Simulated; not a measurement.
`[GaH2][GaH2]` + `OCC(F)(F)F` → `FC(F)(F)C[O][GaH2]` + `[GaH3]` at 298.15 K and 1 bar (cleavage of the Ga–Ga bond).

Isolated molecules relaxed with PBE0-D4/def2-TZVP; ΔE leaves out vibrations. CCSD(T)/CBS adds triple-zeta CCSD(T) − MP2 to the extrapolated MP2 energy (def2 sets, frozen cores). For Ga outer-core shells are correlated without core-valence functions, which leaves a few kJ/mol of doubt a bond. Scalar relativity is left out up to krypton. Each species was taken in one conformer, which may not be the lowest.

```csv
species,CCSD(T)/CBS energy (Eh),H − E (kJ/mol),S (J/(mol·K))
`[GaH2][GaH2]`,-3850.24627,84.4,296.7
`OCC(F)(F)F`,-452.45922,169.9,320.2
`FC(F)(F)C[O][GaH2]`,-2377.01253,184.2,383.8
`[GaH3]`,-1925.70545,59.6,218.4
```

H − E and S are ideal-gas, rigid-rotor, harmonic terms from PBE0-D4/def2-TZVP, for one conformer and one mirror image of each species. 1 Eh = 2625.50 kJ/mol, R = 8.31446 J/(mol·K).

By hand: ΔE, ΔH, ΔS and ΔG.

ΔE = (-2377.01253) + (-1925.70545) − (-3850.24627) − (-452.45922) = -0.01249 Eh = -32.8 kJ/mol. Δ(H − E) = 184.2 + 59.6 − 84.4 − 169.9 = -10.5, so ΔH = -43.3 kJ/mol. ΔS = 383.8 + 218.4 − 296.7 − 320.2 = -14.7 J/(mol·K). ΔG = -43.3 − 298.15 × (-14.7)/1000 = -38.9 kJ/mol.

By hand: the equilibrium constant, and the temperature at which ΔG would vanish if ΔH and ΔS stayed fixed.

log₁₀ K = −ΔG/(RT ln 10) = 6.8. ΔG = 0 at ΔH/ΔS = 2946 K, far beyond where these terms or the molecules hold.

The number of gas molecules stays the same, so ΔS is small and ΔH decides. A doubt of 5 kJ/mol in ΔE shifts log₁₀ K by 0.9 here. Other conformers and mirror images would add mixing entropy, several J/(mol·K) or more a flexible species. Modes under 60 cm⁻¹, often nearly free rotors, make the harmonic entropy too high. These are equilibria of isolated gas molecules and say nothing of rates. Largest T1 diagnostic: 0.014 (customary marks: 0.02 for closed shells, 0.045 for open ones).

Wall-clock times of runs on species here (4 to 11 atoms): PBE0-D4/def2-TZVP relaxation (4 runs), 2.3 s to 2 min each; PBE0-D4/def2-TZVP vibrational analysis (4 runs), 14 s to 4.6 min each. They ran on 2 to 4 threads of AMD EPYC 9R45 or Arm Neoverse V2 (where recorded). Some hosts were shared with other jobs. The program was a development build.
